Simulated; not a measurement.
Results of a calculation; reference values are marked as such.
Species: At+. Configuration: [Hg] 6p3 6d1 (not the ground configuration).

Code: a radial shooting solver on a logarithmic mesh with Libxc functionals. Model: Dirac Kohn-Sham, LDA (Slater exchange, Perdew-Wang correlation), spin-unpolarised, spherical densities, point nucleus; open shells are shared between the two j in proportion to 2j + 1.

Energy parts (eV):
part                       energy
total                  -623542.34
kinetic                 736293.47
electron-nucleus      -1586151.13
Hartree                 237284.13
exchange-correlation    -10968.80

Orbitals (lengths in bohr, moments of r in powers of bohr):
orbital  occ.  eigenvalue (eV)      <r^2>       <r^4>  small-component weight
1s1/2       2        -95697.53  0.0003252   2.955e-07                1.06e-01
2s1/2       2        -17343.85   0.004855  0.00004169                2.46e-02
2p1/2       2        -16681.36   0.003397  0.00002436                2.47e-02
2p3/2       4        -14083.31   0.004573  0.00004105                2.15e-02
3s1/2       2        -4239.984    0.03144    0.001498                8.34e-03
3p1/2       2        -3939.856    0.02846    0.001289                8.29e-03
3p3/2       4        -3354.266    0.03473    0.001889                7.35e-03
3d3/2       4        -2865.102    0.02634    0.001223                7.24e-03
3d5/2       6        -2741.910    0.02803    0.001369                7.00e-03
4s1/2       2        -1007.175     0.1491     0.03203                2.92e-03
4p1/2       2        -875.6300     0.1504     0.03339                2.83e-03
4p3/2       4        -729.1252     0.1806     0.04793                2.46e-03
4d3/2       4        -515.7915     0.1849     0.05351                2.26e-03
4d5/2       6        -488.4773     0.1950     0.05943                2.17e-03
4f5/2       6        -210.1506     0.2045     0.07889                1.81e-03
4f7/2       8        -203.6514     0.2102     0.08334                1.78e-03
5s1/2       2        -198.4376     0.6963      0.6908                8.42e-04
5p1/2       2        -151.2983     0.7825      0.8935                7.52e-04
5p3/2       4        -121.1894     0.9530       1.331                6.33e-04
5d3/2       4         -54.2183      1.385       3.074                4.45e-04
5d5/2       6         -50.2561      1.480       3.522                4.19e-04
6s1/2       2         -30.8369      4.027       23.91                1.62e-04
6p1/2       1         -19.6760      5.524       46.82                1.18e-04
6p3/2       2         -15.9970      6.999       75.34                9.29e-05
6d3/2     0.4          -5.2621      20.03       670.1                3.12e-05
6d5/2     0.6          -5.0640      21.34       756.3                2.93e-05

The highest occupied level is 6d5/2 at -5.064 eV. The density falls to 0.001 e/bohr^3 at r = 4.72 bohr. Summed over all electrons, <r^2> = 76.29 bohr^2, which gives a Langevin (diamagnetic) susceptibility term of -60.4 x 10^-6 cm^3/mol.

Cost: the calculation behind this took 0.28 s of wall time on one thread (processor not recorded).
